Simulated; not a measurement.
# Reading a saddle point

A first-order saddle point of C2H7BS, singlet, PBE0-D4/def2-TZVP, with one imaginary mode of 505i cm⁻¹:

| atom | x (Å) | y (Å) | z (Å) |
| --- | --- | --- | --- |
| B1 | 0.0311 | 0.0440 | -0.1406 |
| S2 | 0.5327 | -1.7352 | 0.8533 |
| C3 | 1.0650 | 1.0155 | 0.0332 |
| H4 | 0.5062 | -0.3568 | 1.3390 |
| C5 | -1.4519 | -0.0361 | -0.6189 |
| H6 | 1.8503 | -1.6542 | 0.6073 |
| H7 | 0.9100 | 2.0428 | -0.2886 |
| H8 | 2.0491 | 0.8333 | 0.4530 |
| H9 | -2.1394 | -0.3446 | 0.1756 |
| H10 | -1.5729 | -0.7522 | -1.4374 |
| H11 | -1.7804 | 0.9434 | -0.9761 |

Basis: def2-TZVPP and def2-QZVPP; cores frozen in the correlated methods. Extrapolation: Hartree–Fock as exp(−7.88 √X), correlation as X^−2.97.

Task: Which contacts change along the imaginary mode, and what lies on either side? (Judge from chemistry; the calculation decides.)

Result: By the calculation: The step is C₂H₇BS ([CH3][B]([CH3])[SH]) → C₂H₅B ([CH2][B][CH3]) + H₂S (still joined by a long B–S bond), with the molecules in contact on both sides. Shortening one way: S2–H4; lengthening the same way: B1–S2, C3–H4.
```csv
pair,one side (Å),saddle (Å),other side (Å)
S2–H4,3.53,1.46,1.35
B1–S2,1.80,2.10,1.98
C3–H4,1.10,1.98,3.60
```

Task: Which side is lower, and how far does the saddle lie above each? (To be estimated.)

Result: The calculation gives: The side with B1–S2, C3–H4 short is lower by 59.20 kcal/mol; the saddle lies 69.56 kcal/mol above it and 10.36 kcal/mol above the other (CCSD(T) at an estimated basis limit (MP2 extrapolated from triple and quadruple zeta, plus CCSD(T) − MP2 in triple zeta); electronic energies).

The T1 diagnostic stays at or below 0.013.

Labels in which every atom is bracketed show which atoms are joined, not bond orders.

For scale, one of the runs: CCSD(T)/def2-TZVPP, 233 basis functions, launched by `dft run in.yaml --threads 4 --pin off --events-out ev --progress --plain --max-ram 9574MiB`. The run took 69 s on 4 CPU threads of an Arm Neoverse V1 (shared host), with 4.1 GiB of host memory at its peak.
